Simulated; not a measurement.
Ideal-gas functions of C$_{2}$H$_{5}$ClSi (`C=C[SiH2]Cl`) at 400 K and 1 bar, from a frequency run at PBE0-D4/def2-TZVP.

Molar mass 92.6 g/mol, point group C1 (symmetry number 1), electronic degeneracy 1, moments of inertia 42.564, 234.41, 255.188 u Å². Harmonic wavenumbers (cm⁻¹, unscaled): 79, 176, 272, 478, 556, 609, 704, 742, 865, 944, 1012, 1024, 1043, 1290, 1443, 1670, 2236, 2245, 3133, 3152, 3217.

Use S(trans) = R[1.5 ln M + 2.5 ln T − 1.1517]; rotational temperatures θ = 24.2544 K / I; S(rot) = R[ln(√π/σ · √(T³/θAθBθC)) + 1.5]; for each mode x = 1.438777 ν̃/T, S = R[x/(eˣ − 1) − ln(1 − e⁻ˣ)] and H = RT x/(eˣ − 1); 1 cm⁻¹ = 0.0119627 kJ/mol; R = 8.31446 J/(mol·K).

**Question.** By hand: the entropy, in J/(mol·K).

**Answer.** Translation 171.4. Rotation: θ = 0.5698, 0.1035, 0.095 K, giving 113.5. Vibration, mode by mode: 18.80, 12.25, 8.82, 4.76, 3.81, 3.28, 2.51, 2.25, 1.58, 1.26, 1.04, 1.00, 0.95, 0.46, 0.29, 0.14, 0.02, 0.02, 0.00, 0.00, 0.00, in all 63.3. Electronic 0.0. Sum 348.2 J/(mol·K).

**Question.** By hand: H − E and G − E in kJ/mol, counted from the electronic energy.

**Answer.** Zero-point energy ½ × 26890 × 0.0119627 = 160.8; thermal vibration 13.9; translation, rotation and pV give 4 RT = 13.3. H − E = 188.0 kJ/mol, and G − E = 188.0 − 400 × 348.2/1000 = 48.7 kJ/mol.

Vibration gives 18 % of the entropy, 18.8 J/(mol·K) of it from the mode under 150 cm⁻¹: soft modes count most, and the harmonic formula is weakest for them. The sum counts one conformer and one mirror image; others add a mixing term.

Wall-clock times of runs on this molecule (9 atoms): PBE0-D4/def2-TZVP relaxation, 43 s; PBE0-D4/def2-TZVP vibrational analysis, 2.8 min. They ran on 2 threads (processor not recorded). The program was a development build.
